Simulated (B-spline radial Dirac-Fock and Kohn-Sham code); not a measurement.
Calculated with a radial B-spline solver, using a relativistic independent-particle model: LDA orbitals of the hole state, radiative multipoles to third order, Auger rates from the Coulomb interaction with a continuum orbital, Dirac-Fock energies. Free neutral atoms.

Problem. Order these holes by natural width, smallest first.
A. Cf M4 (3d3/2)
B. In M4 (3d3/2)
C. Pb L2 (2p1/2)
D. Pd L2 (2p1/2)
E. Nd L2 (2p1/2)

Solution. B (0.452 eV), D (2.25 eV), E (3.59 eV), A (4.55 eV), C (6.09 eV).
